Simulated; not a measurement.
Relaxation of C2H11GeN (15 atoms, charge 0, multiplicity 1), to a largest force component of 0.03 eV/Å in at most 50 steps.

Level of theory: RKS B3LYP-D4/def2-SVP.

```xyz
15
Properties=species:S:1:pos:R:3
Ge -1.505 -1.213 0.266
C 0.342 -1.771 0.647
H -1.789 0.211 0.782
H -1.832 -1.317 -1.235
H -2.464 -2.173 1.023
H 1.147 0.213 -0.388
N 0.605 0.896 -0.916
C 0.616 2.198 -0.267
H 0.342 -2.742 1.166
H 0.841 -1.044 1.305
H 0.924 -1.884 -0.278
H 1.005 0.940 -1.852
H 1.616 2.661 -0.133
H 0.149 2.120 0.728
H 0.002 2.905 -0.848
```

**Question.** Where does it end, and by what steps?

**Answer.** The forces met the threshold. The force dipped under the threshold on the way, but the program's further checks kept it going. After 27 steps the energy has fallen by 0.122 eV; H10 moved furthest, 1.46 Å.

| step | energy less start (eV) | largest force component (eV/Å) | accepted |
| --- | --- | --- | --- |
| 0 | 0.0000 | 0.260 | yes |
| 1 | -0.0309 | 0.159 | yes |
| 2 | 0.0228 | 0.465 | no |
| 3 | -0.0417 | 0.090 | yes |
| 4 | -0.0505 | 0.118 | yes |
| 5 | -0.0564 | 0.264 | yes |
| 6 | -0.0635 | 0.214 | yes |
| 7 | -0.0704 | 0.160 | yes |
| 8 | -0.0727 | 0.288 | yes |
| 9 | -0.0791 | 0.162 | yes |
| 10 | -0.0850 | 0.074 | yes |
| 11 | -0.0857 | 0.391 | yes |
| 12 | -0.0961 | 0.142 | yes |
| 13 | -0.1061 | 0.050 | yes |
| 14 | -0.1116 | 0.143 | yes |
| 15 | -0.1058 | 0.423 | no |
| 16 | -0.1142 | 0.060 | yes |
| 17 | -0.1160 | 0.157 | yes |
| 18 | -0.1186 | 0.111 | yes |
| 19 | -0.1201 | 0.063 | yes |
| 20 | -0.1209 | 0.098 | yes |
| 21 | -0.1215 | 0.061 | yes |
| 22 | -0.1216 | 0.099 | yes |
| 23 | -0.1220 | 0.006 | yes |
| 24 | -0.1221 | 0.019 | yes |
| 25 | -0.1223 | 0.030 | yes |
| 26 | -0.1223 | 0.017 | yes |
| 27 | -0.1225 | 0.019 | yes |

```xyz
15
Properties=species:S:1:pos:R:3
Ge -1.470 -1.171 0.262
C 0.173 -2.013 0.925
H -1.669 0.238 0.860
H -1.471 -1.065 -1.279
H -2.701 -2.026 0.663
H 1.926 0.781 -1.023
N 0.929 0.908 -0.851
C 0.656 2.253 -0.361
H 0.297 -3.016 0.490
H 0.141 -2.108 2.021
H 1.021 -1.378 0.637
H 0.462 0.747 -1.744
H 0.960 3.080 -1.035
H 1.169 2.407 0.601
H -0.422 2.363 -0.166
```

Whether the end is a true minimum wasn't checked by a vibrational analysis.

The run took 32 s on 4 threads of Intel(R) Xeon(R) 6975P-C (Granite Rapids), with other jobs on the host, peak memory 0.36 GiB.
